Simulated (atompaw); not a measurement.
## Building the PAW (atompaw) potential for Hf (Z = 72) (PBE, scalar-relativistic).

Input for atompaw 4.2.0.5:

```
Hf 72
GGA-PBE scalarrelativistic loggrid 2001 logderivrange -7 5 301
6 6 5 4 0 0
6 0 1.5
6 1 0
5 2 2
0 0 0
c
c
c
c
v
v
c
c
c
v
v
c
c
v
c
2
2.75 2.60 2.60 2.45
n
n
y
3.2
n
bloechl gaussian
3 0 troulliermartins
PWSCFOUT
UPFDX 0.0125d0 UPFXMIN -7.d0 UPFZMESH 72.d0
END
```

Command:

```bash
atompaw < Hf.input > Hf.log
```

Output (summary file):

```
Completed calculations for Hf (AE)

 Exchange-correlation type: GGA, Perdew-Burke-Ernzerhof

 Radial integration grid is logarithmic
 r0 =   9.4764859E-05 h =   6.8230699E-03   n =      2001 rmax =   8.0000000E+01

 Scalar relativistic calculation

 AEatom converged in  49 iterations
   nz     =  72.00
   delta  =       3.686419506742E-17

 All Electron Orbital energies:
  n  l      occupancy      energy
  1  0      2.0000000E+00 -4.7988552E+03
  2  0      2.0000000E+00 -8.2088785E+02
  3  0      2.0000000E+00 -1.8722922E+02
  4  0      2.0000000E+00 -3.7913981E+01
  5  0      2.0000000E+00 -5.1676173E+00
  6  0      1.5000000E+00 -5.8422962E-01
  2  1      6.0000000E+00 -7.2075799E+02
  3  1      6.0000000E+00 -1.5732084E+02
  4  1      6.0000000E+00 -2.8103999E+01
  5  1      6.0000000E+00 -2.8574227E+00
  6  1      0.0000000E+00 -2.7724045E-01
  3  2      1.0000000E+01 -1.2194529E+02
  4  2      1.0000000E+01 -1.5432152E+01
  5  2      2.0000000E+00 -4.2691170E-01
  4  3      1.4000000E+01 -1.4793627E+00

 Total energy
   Total                    :   -30156.19500039782724

 ---
 Completed calculations for Hf (SC)

 Exchange-correlation type: GGA, Perdew-Burke-Ernzerhof

 Radial integration grid is logarithmic
 r0 =   9.4764859E-05 h =   6.8230699E-03   n =      2001 rmax =   8.0000000E+01

 Scalar relativistic calculation

 SCatom converged in   1 iterations
   nz     =  72.00
   delta  =       3.529733365049E-17

 Valence Electron Orbital energies:
  n  l      occupancy      energy
   5  0      2.0000000E+00 -5.1676173E+00
   6  0      1.5000000E+00 -5.8422962E-01
   5  1      6.0000000E+00 -2.8574227E+00
   6  1      0.0000000E+00 -2.7724045E-01
   5  2      2.0000000E+00 -4.2691170E-01

 Total energy
   Total                    :   -30156.19500039478953
   Valence                  :     -695.43090510531420

 PAW parameters:
       lmax =            2
         rc =    2.7682632724426979
        irc =         1508
   rc_shape =    2.6033793454503096
    rc_vloc =    2.6033793454503096
    rc_core =    2.4650787353606827
   Vloc: Norm-conserving Troullier-Martins with l= 3;e=   0.0000E+00
   Projector type: Bloechl + Gram-Schmidt ortho.
   Gaussian compensation charge shape with gausstol =   1.0000E-04

 Number of basis functions     6
 No.   n  nodes  l      Energy         Cp coeff         Occ
  1    5    4    0   -0.5167617E+01 -0.4564516E+01  0.2000000E+01
  2    6    5    0   -0.5842296E+00 -0.5006187E+01  0.1500000E+01
  3    5    3    1   -0.2857423E+01 -0.2878790E+01  0.6000000E+01
  4    6    4    1   -0.2772404E+00 -0.3373255E+01  0.0000000E+00
  5    5    2    2   -0.4269117E+00 -0.1518917E+01  0.2000000E+01
  6  999    3    2    0.3200000E+01 -0.2886933E+01  0.0000000E+00

 Eigenvalues of overlap operator (in the basis of projectors):
    1        1.17624638E-01
    2        3.10287449E-01
    3        4.48002491E-01
    4        2.00941911E+00
    5        3.87596723E+00
    6        1.52990450E+01

 Orbital leakage outside PAW augmentation regions
   orb  is_core?  %out_of_sphere
   1 0    T           0.00
   2 0    T           0.00
   3 0    T           0.00
   4 0    T           0.00
   5 0    F           0.12
   6 0    F          65.77
   2 1    T          -0.00
   3 1    T          -0.00
   4 1    T           0.00
   5 1    F           1.05
   6 1    F          88.93
   3 2    T           0.00
   4 2    T           0.00
   5 2    F          29.46
   4 3    T           0.11

 Summary of PAW energies
   Total valence energy     :   -695.43116293712433
   Smooth energy            :     32.19872487204270
   One center               :   -727.62988780916703
   Smooth kinetic           :     65.11716910024720
   Vloc energy              :    -21.48751961434697
   Smooth exch-corr         :    -30.35258752627535
   One-center xc            :   -584.63603357552097

  Detected negative values for pseudo core + nhat
    which may cause trouble
  Please try reducing rc_core and or adjusting compensation charge shape
```

The run took about 28 s on one core of a shared server CPU.
